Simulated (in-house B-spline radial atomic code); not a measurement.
A run on neutral caesium that did not converge. Method: scalar-relativistic (X2C) r2SCAN0, spin-polarised, spherical fractional occupations, exact exchange averaged over the configuration, Fermi nucleus of rms radius 4.8041 fm; computed with an all-electron radial atomic-structure program (B-spline basis).

Command:
```bash
python run_scf.py task.json out
```
Settings (nuclear radius in fm, mass in u):
```
Z                55
configuration    [Xe] 6s1
hamiltonian      x2c
method           r2scan0
spin_polarised   True
nucleus          fermi
rms_radius       4.8041
atomic_mass      132.90545
speed_of_light   137.035999084
exact_exchange   averaged over the configuration
```

First and last ten iterations of the last attempt (damped for 15 steps, keeping 80 % of the old Fock matrix, then DIIS):
```
 iter        energy (Eh)    residual
    1       -7786.146593    1.25e-01
    2       -7786.157185    2.04e-03
    3       -7786.157224    1.51e-03
    4       -7786.157243    1.19e-03
    5       -7786.157252    9.40e-04
    6       -7786.157258    7.49e-04
    7       -7786.157261    5.99e-04
    8       -7786.157263    4.81e-04
    9       -7786.157264    3.86e-04
   10       -7786.157265    3.11e-04
  111       -7786.157267    1.90e-06
  112       -7786.157267    6.85e-06
  113       -7786.157267    6.73e-06
  114       -7786.157267    1.84e-06
  115       -7786.157267    1.85e-06
  116       -7786.157267    1.84e-06
  117       -7786.157267    1.85e-06
  118       -7786.157267    1.85e-06
  119       -7786.157267    1.85e-06
  120       -7786.157267    1.85e-06
 not converged after 120 iterations
```

The smallest residual met was 1.8e-06; the threshold is about 6e-07. Over the last five steps the energy moves by less than 1e-08 hartree, but the orbitals didn't meet the threshold. Time taken, with all properties: 9 s on 1 thread of Arm Neoverse N1, with other jobs on the host.
